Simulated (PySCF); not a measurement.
H4Ge, charge -1, doublet, at the geometry of the source list (a state made from the parent by changing its charge; the spin is typed, not shown lowest) (in this run its highest filled SCF level lies above zero, so its values depend strongly on the basis, on diffuse functions most of all); HF/def2-SVP, TDA (PySCF).

Starting point, a job that works:

PySCF was given this input:
```python
from pyscf import gto, scf, tdscf

mol = gto.Mole()
mol.atom = '''
    Ge   -0.000100    0.000500    0.003800
    H    -0.617300   -0.844500   -1.047400
    H     0.543700   -0.864300    1.078700
    H    -1.023700    0.914700    0.565000
    H     1.097400    0.793700   -0.600100
'''
mol.basis = 'def2-svp'
mol.charge = -1
mol.spin = 1
mol.verbose = 4
mol.build()

mf = scf.UHF(mol)
mf.kernel()
td = mf.TDA()
td.nstates = 5
td.kernel()
td.analyze()
```

It converges to -2077.24577 Eh.

Edit:
```diff
 td = mf.TDA()
-td.nstates = 5
+td.nstate = 5
 td.kernel()
```

Q: What does the program do after this edit?

A: td.nstate is no attribute, so the default of three states ran. The run ends without an error and gives excitation energies of 0.11, 0.31, 1.61 eV, where the correct input gives 0.11, 0.31, 1.61, 4.24, 7.06 eV.

Edit:
```diff
 td.nstates = 5
+td.analyze()
 td.kernel()
-td.analyze()
```

Q: What happens when this is run?

A: td.analyze() was called ahead of td.kernel(). The run stops with an error: `TypeError: unsupported operand type(s) for *: 'NoneType' and 'float'`.

Edit:
```diff
 mf = scf.UHF(mol)
+mf.max_cycle = 2
 mf.kernel()
```

Q: What does the program do after this edit?

A: The response ran on an unconverged SCF. The run doesn't converge: `WARN: Ground state SCF is not converged`.
